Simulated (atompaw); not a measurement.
Scattering properties, PAW (atompaw) potential for Bk (Z = 97)

* Element: Bk
* Generator: atompaw 4.2.0.5
* Type: PAW
* Functional: LDA (PW92)
* Relativity: non-relativistic
* Frozen core: [Xe] 4f14 5d10
* Valence charge: 19
* Reference configuration: 5f9 6s2 6p6 6d0 7s1 7p0 (charge +1)
* Partial waves: 6s (bound): rc 2.75 bohr; 7s (bound): rc 2.65 bohr; 6p (bound): rc 2.30 bohr; 7p (bound, empty): rc 3.00 bohr; 6d (bound, empty): rc 3.00 bohr; 6d channel at 0.5 Ry: rc 3.00 bohr; 5f (bound): rc 1.45 bohr; 5f channel at 1.95 Ry: rc 1.45 bohr
* Local potential: troulliermartins scheme with l = 4 at 0.5 Ry, radius 2.65 bohr
* Core correction: smooth core density matched at 2.85 bohr
* Augmentation charge: besselshape compensation charge, radius 2.25 bohr; PAW radius 3.00 bohr; waves and projectors: custom rrkj gramschmidtortho

The phase is arctan(r·u′/u) with u = r·R(r), unwrapped; energies in Ry, scanned from -5 to 5 Ry. A pole is an energy at which the radial function vanishes at the test radius. The pseudo phase is shifted by a multiple of π to meet the all-electron one at the reference energy, and phase errors are pseudo minus all-electron; the curves can meet again beyond the range given. Levels narrower than the energy grid can be missing from the lists of poles.

Task: For each channel, where are the poles, and over which energies does the pseudopotential scatter like the atom?

Result:

| channel | radius (bohr) | reference energy (Ry) | poles, all-electron | poles, pseudo | unbroken range about the reference energy with phases within 0.05 rad | phase error 1 Ry above the reference energy (rad) |
| --- | --- | --- | --- | --- | --- | --- |
| s | 3.01 | -0.58 | -3.07, 2.72 | -3.07, 3.16 | below 4.0 | +0.025 |
| p | 3.01 | -0.39 | -1.84, 3.78 | -1.84, 3.93 | the whole range | +0.007 |
| d | 3.01 | -0.59 | 0.25 | 0.25 | below 2.4 | +0.000 |
| f | 3.01 | -1.26 | -1.23, 3.06 | -1.23, 3.04 | below 4.3 | -0.000 |

Note: ghost state, extra bound levels that the all-electron valence spectrum of the same l lacks: s at -79.2 eV. A true bound ghost makes a file unfit for plane-wave use.

Phases in the f channel:

```json
{"E (Ry)": "-5.00", "all-electron": "1.423", "pseudo": "1.423"}
{"E (Ry)": "-4.76", "all-electron": "1.419", "pseudo": "1.420"}
{"E (Ry)": "-4.52", "all-electron": "1.416", "pseudo": "1.416"}
{"E (Ry)": "-4.28", "all-electron": "1.411", "pseudo": "1.411"}
{"E (Ry)": "-4.04", "all-electron": "1.407", "pseudo": "1.407"}
{"E (Ry)": "-3.80", "all-electron": "1.402", "pseudo": "1.402"}
{"E (Ry)": "-3.56", "all-electron": "1.396", "pseudo": "1.396"}
{"E (Ry)": "-3.32", "all-electron": "1.390", "pseudo": "1.390"}
{"E (Ry)": "-3.08", "all-electron": "1.383", "pseudo": "1.383"}
{"E (Ry)": "-2.84", "all-electron": "1.375", "pseudo": "1.375"}
{"E (Ry)": "-2.60", "all-electron": "1.366", "pseudo": "1.366"}
{"E (Ry)": "-2.36", "all-electron": "1.355", "pseudo": "1.355"}
{"E (Ry)": "-2.12", "all-electron": "1.341", "pseudo": "1.341"}
{"E (Ry)": "-1.88", "all-electron": "1.323", "pseudo": "1.323"}
{"E (Ry)": "-1.64", "all-electron": "1.292", "pseudo": "1.292"}
{"E (Ry)": "-1.40", "all-electron": "1.180", "pseudo": "1.180"}
{"E (Ry)": "-1.16", "all-electron": "-1.715", "pseudo": "-1.715"}
{"E (Ry)": "-0.92", "all-electron": "-1.816", "pseudo": "-1.816"}
{"E (Ry)": "-0.68", "all-electron": "-1.859", "pseudo": "-1.859"}
{"E (Ry)": "-0.44", "all-electron": "-1.902", "pseudo": "-1.902"}
{"E (Ry)": "-0.20", "all-electron": "-1.953", "pseudo": "-1.953"}
{"E (Ry)": "0.04", "all-electron": "-2.023", "pseudo": "-2.023"}
{"E (Ry)": "0.28", "all-electron": "-2.129", "pseudo": "-2.129"}
{"E (Ry)": "0.52", "all-electron": "-2.307", "pseudo": "-2.307"}
{"E (Ry)": "0.76", "all-electron": "-2.640", "pseudo": "-2.642"}
{"E (Ry)": "1.00", "all-electron": "-3.232", "pseudo": "-3.233"}
{"E (Ry)": "1.24", "all-electron": "-3.842", "pseudo": "-3.843"}
{"E (Ry)": "1.48", "all-electron": "-4.196", "pseudo": "-4.197"}
{"E (Ry)": "1.72", "all-electron": "-4.384", "pseudo": "-4.384"}
{"E (Ry)": "1.96", "all-electron": "-4.495", "pseudo": "-4.495"}
{"E (Ry)": "2.20", "all-electron": "-4.568", "pseudo": "-4.568"}
{"E (Ry)": "2.44", "all-electron": "-4.621", "pseudo": "-4.621"}
{"E (Ry)": "2.68", "all-electron": "-4.662", "pseudo": "-4.662"}
{"E (Ry)": "2.92", "all-electron": "-4.695", "pseudo": "-4.696"}
{"E (Ry)": "3.16", "all-electron": "-4.724", "pseudo": "-4.726"}
{"E (Ry)": "3.40", "all-electron": "-4.751", "pseudo": "-4.755"}
{"E (Ry)": "3.64", "all-electron": "-4.777", "pseudo": "-4.784"}
{"E (Ry)": "3.88", "all-electron": "-4.804", "pseudo": "-4.816"}
{"E (Ry)": "4.12", "all-electron": "-4.833", "pseudo": "-4.857"}
{"E (Ry)": "4.36", "all-electron": "-4.866", "pseudo": "-4.918"}
{"E (Ry)": "4.60", "all-electron": "-4.906", "pseudo": "-5.043"}
{"E (Ry)": "4.84", "all-electron": "-4.960", "pseudo": "-5.590"}
```

Time and hardware: the atompaw run behind this took 0.96 s on one thread (processor not recorded).
